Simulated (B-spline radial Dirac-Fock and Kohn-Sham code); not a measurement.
**Scattering functions of Es⁴¹⁺**

System: Es⁴¹⁺, configuration [Kr] 4d10 4f12.

Input file task.json (cfg lists n, l and occupation; rrms is the nuclear radius in fm):

```json
{"items": [{
  "Z": 99,
  "q": 41,
  "cfg": [[1, 0, 2], [2, 0, 2], [2, 1, 6], [3, 0, 2], [3, 1, 6], [3, 2, 10], [4, 0, 2], [4, 1, 6], [4, 2, 10], [4, 3, 12]],
  "A": 252,
  "rrms": 5.8505,
  "do": ["scatter"],
  "s": [0.0, 0.09, 0.11, 0.13, 0.16, 0.2, 0.25, 0.31, 0.38, 0.47, 0.59, 0.73, 0.9, 1.12, 1.38, 1.72, 2.13, 2.64, 3.27, 4.05, 5.02, 6.22, 7.71],
  "pz": [0, 0.1, 0.15, 0.21, 0.31, 0.45, 0.66, 0.96, 1.4, 2.0, 3.0, 4.4, 6.4, 9.3, 14.0, 20.0, 29.0, 42.0, 61.0, 89.0, 130.0],
  "hv_scatter": [1000, 2000, 8047.8, 10000, 17479.3, 20000, 30000, 50000]
}]}
```

Command: `python xray_run.py task.json out`

Model: Dirac-Fock orbitals of the configuration average with a finite nucleus. Program: a radial B-spline solver. f₀ is the Fourier transform of the spherical electron density, S the Waller-Hartree incoherent function, and s = sin θ/λ. The electron scattering factor follows from the Mott-Bethe formula f_e = 0.023934 Å⁻¹·(Z − f₀)/s².

| s (Å⁻¹) | f₀ | S | f_e (Å) |
| --- | --- | --- | --- |
| 0 | 58.000 | 0.000 | – |
| 0.09 | 57.797 | 0.142 | 121.746 |
| 0.11 | 57.698 | 0.212 | 81.697 |
| 0.13 | 57.578 | 0.296 | 58.662 |
| 0.16 | 57.363 | 0.447 | 38.927 |
| 0.2 | 57.009 | 0.693 | 25.125 |
| 0.25 | 56.462 | 1.073 | 16.290 |
| 0.31 | 55.660 | 1.627 | 10.794 |
| 0.38 | 54.535 | 2.396 | 7.370 |
| 0.47 | 52.822 | 3.552 | 5.003 |
| 0.59 | 50.145 | 5.324 | 3.359 |
| 0.73 | 46.610 | 7.606 | 2.353 |
| 0.9 | 41.999 | 10.502 | 1.684 |
| 1.12 | 36.028 | 14.179 | 1.202 |
| 1.38 | 29.665 | 18.171 | 0.871 |
| 1.72 | 23.215 | 22.737 | 0.613 |
| 2.13 | 18.264 | 27.491 | 0.426 |
| 2.64 | 14.928 | 32.563 | 0.289 |
| 3.27 | 12.434 | 37.557 | 0.194 |
| 4.05 | 9.833 | 41.953 | 0.130 |
| 5.02 | 7.277 | 45.644 | 0.087 |
| 6.22 | 5.523 | 48.771 | 0.058 |
| 7.71 | 4.526 | 51.363 | 0.038 |

f₀ starts at the number of electrons, 58, and has fallen to half at s ≈ 1.42 Å⁻¹. The sum of ⟨r²⟩ over the electrons is 3.404 bohr². For an ion f_e diverges as s goes to zero, because of the net charge.

Values without a named source are computed, but for edge energies of neutral atoms, which are taken from tables.
